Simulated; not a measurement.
Basis sets compared for the cluster BiC₈⁺. Total charge 1; singlet. Geometry PBE-D4/def2-SVP. The program on 4 threads of Arm Neoverse V2 on a shared host; times are rough, and most runs start from earlier orbitals.

Cartesian coordinates in Å:
```
Bi 2.6300 1.5740 -1.5975
C -1.4265 -0.6736 -0.6556
C 1.3116 0.8911 0.0445
C -0.0614 -0.4243 1.7990
C -0.6079 0.0195 -1.3171
C 0.7298 0.3479 1.1821
C 0.6525 0.6132 -1.1697
C -1.1379 -1.0699 1.2814
C -2.0904 -1.2778 0.4328
```

In the def2 sets Bi takes a core potential; there is no spin–orbit coupling. The restricted singlet is unstable towards broken spin symmetry in Hartree–Fock (as tested in another run); at PBE-D4/def2-SVP, PBE-D4/def2-TZVP, PBE0-D4/def2-SVP, PBE0-D4/def2-TZVP this wasn't settled. Another isomer (singlet) lies 0.80 eV lower at PBE0-D4/def2-TZVP; other spin states weren't run for this one.

```tsv
level	functions	energy (Eh)	HOMO (eV)	LUMO (eV)	wall time
PBE-D4/def2-SVP	138	-518.2894	-10.16	-9.12	1.6 s
PBE0-D4/def2-SVP	138	-518.2309	-11.12	-8.51	2.2 s
```

Problem. Estimate the rows for PBE-D4/def2-TZVP (with forces), PBE0-D4/def2-TZVP.

Solution. 
| level | functions | energy (Eh) | HOMO (eV) | LUMO (eV) | wall time |
| --- | --- | --- | --- | --- | --- |
| PBE-D4/def2-TZVP (with forces) | 298 | -518.6245 | -10.12 | -9.07 | 4.6 s |
| PBE0-D4/def2-TZVP | 298 | -518.5657 | -11.05 | -8.45 | 8.5 s |
